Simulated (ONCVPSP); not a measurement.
How hard is this bismuth (Bi) ONCV potential?

- Element: bismuth (Bi)
- Generator: ONCVPSP 4.0.1
- Type: optimised norm-conserving Vanderbilt (ONCV)
- Functional: PBE
- Relativity: fully relativistic
- Frozen core: [Xe] 4f14 5d10
- Valence charge: 5
- Reference configuration: 6s2 6p3
- Partial waves: 6s: rc 1.95 bohr, ncon 5, nbas 8, qcut 3.3 1/bohr, 1 projector; 6p: rc 2.70 bohr, ncon 4, nbas 8, qcut 3.2 1/bohr, 2 projectors, debl 3.7 Ha; d scattering state at 0.35 Ha: rc 2.80 bohr, ncon 4, nbas 7, qcut 3 1/bohr, 1 projector
- Local potential: polynomial inside 1.75 bohr (lpopt 5, dvloc0 0 Ha)
- Core correction: none

Open shells are filled in proportion to 2j + 1.

Q: For each optimised wave give the share of its norm inside rc, the residual kinetic energy above qcut (Ha) and the cutoffs (Ha) for errors of 10, 1, 0.1 and 0.01 mHa per electron.

A:

```
               wave  norm inside rc  residual KE  10 mHa  1 mHa  0.1 mHa  0.01 mHa
                 6s           0.417      5.6e-03     4.9   11.3     25.1      42.0
           6p j=3/2           0.396      3.6e-04     1.3    4.2     13.1      26.6
p projector 2 j=3/2           0.178      1.1e-01    12.4   33.9     38.8      49.6
           6p j=1/2           0.551      4.1e-04     1.6    3.8     16.1      27.6
p projector 2 j=1/2           0.197      7.1e-02    11.7   33.6     38.8      49.7
d projector 1 j=5/2           0.111      5.3e-04     1.1    1.9     18.4      22.9
d projector 1 j=3/2           0.086      5.7e-04     0.9    2.3     18.3      22.8
```

The occupied waves need 11 Ha and 25 Ha for 1 and 0.1 mHa. The cutoffs count occupied waves only; projector 2 of the p channel, the hardest unoccupied one, needs 34 Ha at the loose tolerance. Note: ghosts flagged at negative energy: s at -46.2 eV; GHOST(+) flagged for p3/2 at 101.0 eV, p1/2 at 111.2 eV. A true bound ghost makes a file unfit for plane-wave use. 2 of 4 tests not solved or not reliable.

Time and hardware: the ONCVPSP run behind this took 4.2 s on one thread (processor not recorded).
